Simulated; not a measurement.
`CB(O)[SiH3]` and `[CH3][Al]([OH])[SiH3]` differ in one element.

PBE0-D4/def2-TZVP geometries, multiplicity 1. Each molecule was computed in one conformer, which needn't be the lowest.

| property | `CB(O)[SiH3]` |
| --- | --- |
| size of the dipole moment (PBE/def2-TZVPP) / D | 0.54 |
| HOMO–LUMO gap (ωB97M-V/def2-TZVPP) / eV | 11.07 |
| HOMO–LUMO gap (B3LYP/def2-TZVPP) / eV | 6.57 |
| LUMO energy (PBE0/def2-TZVPP) / eV | -0.72 |
| ideal-gas entropy at 298 K and 1 bar (rigid rotor, harmonic PBE0-D4/def2-TZVP) / J/(mol·K) | 339 |
| LUMO energy (B3LYP/def2-TZVPP) / eV | -0.91 |

**Question.** Give the same properties after the change, and the shifts. (An estimate is asked.)

**Answer.** The program gave:
| property | `[CH3][Al]([OH])[SiH3]` | shift |
| --- | --- | --- |
| size of the dipole moment (PBE/def2-TZVPP) / D | 0.12 | -0.42 |
| HOMO–LUMO gap (ωB97M-V/def2-TZVPP) / eV | 9.92 | -1.15 |
| HOMO–LUMO gap (B3LYP/def2-TZVPP) / eV | 5.87 | -0.70 |
| LUMO energy (PBE0/def2-TZVPP) / eV | -1.06 | -0.34 |
| ideal-gas entropy at 298 K and 1 bar (rigid rotor, harmonic PBE0-D4/def2-TZVP) / J/(mol·K) | 380 | 41 |
| LUMO energy (B3LYP/def2-TZVPP) / eV | -1.24 | -0.33 |

With PBE0 the HOMO rises by 0.36 eV and the LUMO falls by 0.34 eV, so the gap narrows by about 0.70 eV. PBE moves the HOMO by 0.23 eV and ωB97M-V by 0.50 eV. Dipoles are sizes alone; their direction can turn. Modes under 60 cm⁻¹, often nearly free rotors, make the harmonic entropy too high.

B3LYP here is the variant with VWN-RPA as its local correlation; programs differ in this.

Positive LUMOs are unbound, so they and the gaps depend on the basis.

Wall times of runs on species here (11 atoms): PBE0-D4/def2-TZVPP single point (2 runs), 3.1 to 3.8 s each; B97M-V/def2-TZVPP single point (2 runs), 7 to 11 s each; wB97M-V/def2-TZVPP single point (2 runs), 11 to 16 s each; PBE0-D4/def2-TZVP relaxation (2 runs), 63 to 85 s each; PBE0-D4/def2-TZVP vibrational analysis (2 runs), 2.7 to 3.1 min each. They ran on 2 threads of Intel Xeon Platinum 8259CL or Intel Xeon Platinum 8488C. The hosts were shared, and the program was a development build.
